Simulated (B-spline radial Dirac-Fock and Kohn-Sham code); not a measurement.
# Binding energies of Mt⁷⁹⁺

System: meitnerium as Mt⁷⁹⁺, [Ar] 3d10 4s2 (predicted ground configuration); nuclear rms radius 6.0196 fm (A = 277).

Input of the calculation (task.json; shells as n, l, electrons):

```json
{"items": [{
  "Z": 109,
  "q": 79,
  "cfg": [[1, 0, 2], [2, 0, 2], [2, 1, 6], [3, 0, 2], [3, 1, 6], [3, 2, 10], [4, 0, 2]],
  "A": 277,
  "rrms": 6.0196,
  "do": ["binding"]
}]}
```

Run with: `python xray_run.py task.json out`

These are calculated numbers from a B-spline atomic structure program; the model is Dirac-Fock ΔSCF + Breit + QED. Electron correlation is not included. Energies are counted from the vacuum level.

All terms are in eV, carry their sign (relaxation lowers the binding energy) and add up to the binding energy; ⟨r⟩ is the mean radius of the orbital in the initial state.

```
subshell  −ε (Koopmans)  relaxation    Breit      QED  binding energy  ⟨r⟩ (bohr)
       K       184701.7      -70.96  -883.31  -477.70        183269.7       0.010
      L1        41830.8      -24.63  -123.25   -89.93         41593.0       0.042
      L2        40809.5      -31.26  -204.86   -17.02         40556.4       0.033
      L3        31456.6      -21.89   -91.61   -13.69         31329.4       0.046
      M1        15129.0       -4.34   -29.48   -21.38         15073.8       0.110
      M2        14663.7       -5.57   -47.61    -4.80         14605.7       0.102
      M3        12302.1       -3.47   -20.80    -4.44         12273.4       0.123
      M4        11632.4       -5.19   -20.17     0.91         11608.0       0.105
      M5        11208.8       -4.38   -13.93    -0.01         11190.5       0.111
      N1         7454.3       -0.44   -10.50    -7.45          7435.9       0.219
```

For the deepest level, K (1s), the Breit terms make up -0.482 % of the binding energy, QED -0.261 % and orbital relaxation -0.039 %.

Spin-orbit splittings: 2p 9227.0 eV, 3p 2332.3 eV, 3d 417.5 eV.

Going to the tabulated ground configuration of the next ion removes an electron from N1 (4s), computed at 7435.9 eV. NIST lists 7430 ± 140 eV as the ionisation energy of this species (theoretical), -5.93 eV from the computed value, within the stated uncertainty.
